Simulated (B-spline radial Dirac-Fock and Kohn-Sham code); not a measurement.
## Form factor and incoherent scattering function of Sn¹⁴⁺

System: the Sn¹⁴⁺ ion in the configuration [Ar] 3d10 4s2 4p6.

The run's input, task.json:

```json
{"items": [{
  "Z": 50,
  "q": 14,
  "cfg": [[1, 0, 2], [2, 0, 2], [2, 1, 6], [3, 0, 2], [3, 1, 6], [3, 2, 10], [4, 0, 2], [4, 1, 6]],
  "A": 120,
  "rrms": 4.6519,
  "do": ["scatter"],
  "s": [0.0, 0.07, 0.09, 0.11, 0.13, 0.16, 0.2, 0.24, 0.29, 0.36, 0.43, 0.53, 0.64, 0.78, 0.96, 1.16, 1.42, 1.73, 2.11, 2.57, 3.13, 3.82, 4.65],
  "pz": [0, 0.1, 0.2, 0.3, 0.4, 0.5, 0.6, 0.8, 1.0, 1.2, 1.4, 1.6, 1.8, 2.0, 2.5, 3.0, 4.0, 5.0, 7.0, 10.0, 15.0, 20.0, 30.0, 40.0, 60.0, 100.0],
  "hv_scatter": [1000, 2000, 8047.8, 17479.3, 20000, 50000, 100000, 500000]
}]}
```

Command: `python xray_run.py task.json out`

Model: Dirac-Fock densities. Program: a radial atomic solver. f₀ is the Fourier transform of the spherical electron density, S the Waller-Hartree incoherent function, and s = sin θ/λ. The electron scattering factor follows from the Mott-Bethe formula f_e = 0.023934 Å⁻¹·(Z − f₀)/s².

| s (Å⁻¹) | f₀ | S | f_e (Å) |
| --- | --- | --- | --- |
| 0 | 36.000 | 0.000 | – |
| 0.07 | 35.719 | 0.285 | 69.757 |
| 0.09 | 35.537 | 0.466 | 42.735 |
| 0.11 | 35.313 | 0.687 | 29.050 |
| 0.13 | 35.049 | 0.946 | 21.174 |
| 0.16 | 34.579 | 1.395 | 14.417 |
| 0.2 | 33.832 | 2.091 | 9.674 |
| 0.24 | 32.964 | 2.867 | 7.079 |
| 0.29 | 31.748 | 3.908 | 5.194 |
| 0.36 | 29.885 | 5.416 | 3.715 |
| 0.43 | 27.946 | 6.908 | 2.855 |
| 0.53 | 25.244 | 8.937 | 2.109 |
| 0.64 | 22.567 | 10.993 | 1.603 |
| 0.78 | 19.733 | 13.305 | 1.191 |
| 0.96 | 16.881 | 15.760 | 0.860 |
| 1.16 | 14.330 | 17.987 | 0.634 |
| 1.42 | 11.530 | 20.466 | 0.457 |
| 1.73 | 8.906 | 22.985 | 0.329 |
| 2.11 | 6.842 | 25.464 | 0.232 |
| 2.57 | 5.560 | 27.715 | 0.161 |
| 3.13 | 4.703 | 29.671 | 0.111 |
| 3.82 | 3.822 | 31.346 | 0.076 |
| 4.65 | 2.864 | 32.675 | 0.052 |

f₀ starts at the number of electrons, 36, and has fallen to half at s ≈ 0.89 Å⁻¹. The sum of ⟨r²⟩ over the electrons is 7.856 bohr². For an ion f_e diverges as s goes to zero, because of the net charge.

Values without a named source are computed, but for edge energies of neutral atoms, which are taken from tables.
